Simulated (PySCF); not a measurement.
**Bonding in `C#C[C@@H]1CC[C@@H]2C[C@@H]21`**

Compound: C8H10.
Atom-mapped SMILES: `[CH:1]#[C:2][C@@H:3]1[CH2:4][CH2:5][C@@H:6]2[CH2:7][C@H:8]12` (hydrogens: H9 on C1; H10 on C3; H11, H12 on C4; H13, H14 on C5; H15 on C6; H16, H17 on C7; H18 on C8)

Cartesian coordinates in Å at the GFN2-xTB level; atoms count from 1:
```
atom  x, y, z in Å
C1     3.1403   -0.3568   -0.2638
C2     1.9933   -0.5819   -0.0074
C3     0.5942   -0.8121    0.2911
C4    -0.2742   -0.8503   -0.9851
C5    -1.6537   -0.3264   -0.5661
C6    -1.3824    0.5978    0.6016
C7    -0.2804    1.6010    0.4350
C8    -0.0129    0.3008    1.1328
H9     4.1495   -0.1749   -0.4846
H10    0.5013   -1.7582    0.8384
H11   -0.3262   -1.8549   -1.4032
H12    0.1664   -0.2007   -1.7420
H13   -2.1589    0.1796   -1.3902
H14   -2.2919   -1.1481   -0.2331
H15   -2.2111    0.8307    1.2553
H16    0.1422    1.7666   -0.5432
H17   -0.3193    2.4921    1.0438
H18    0.2151    0.3020    2.1890
```

Bond orders from the PBE0/pcSseg-1 density (PySCF). Geometry: GFN2-xTB, one conformer, isolated molecule.

(1) How far do the computed orders between heavy atoms stray from the drawn ones?

(2) Give the Mayer order of every bond between heavy atoms, beside its length.

Answers

(1) The largest departure is 0.476, at C1–C2 (drawn triple, 2.524). Drawn double or triple, more than 0.30 short of the drawn order: C1–C2 (2.524).

(2) 
```csv
bond,drawn as,length (Å),Mayer order
C1–C2,triple,1.197,2.524
C2–C3,single,1.449,0.993
C3–C4,single,1.544,0.987
C4–C5,single,1.534,1.033
C5–C6,single,1.514,1.019
C6–C7,single,1.500,0.939
C7–C8,single,1.500,0.943
C8–C3,single,1.522,1.009
C8–C6,single,1.499,0.932
```

By pair of heavy elements: C–C: lowest C8–C6 (0.932, 1.499 Å), highest C1–C2 (2.524, 1.197 Å); in 15 of the 36 pairs the longer bond (by over 0.003 Å) has the higher order (by 0.02 or more).

Question: And the bonds to hydrogen?

Answer: C–H: 0.91 to 1.16 (10 bonds).

Question: Sum the orders of all bonds at each heavy atom with more than one neighbour and set the sums beside the valence in the SMILES.

Answer: C1 3.679 (drawn 4), C2 3.517 (drawn 4), C3 3.898 (drawn 4), C4 3.919 (drawn 4), C5 3.952 (drawn 4), C6 3.855 (drawn 4), C7 3.787 (drawn 4), C8 3.850 (drawn 4). Orders between atoms that aren't bonded are not in these sums.

The Mayer order sums products of elements of PS (density times overlap matrix) between the two atoms' basis functions, so it depends on the basis set.

Timing: the PBE0/pcSseg-1 NMR shielding run behind this (18 atoms in its input) took 28 s of wall time on one thread (processor not recorded).
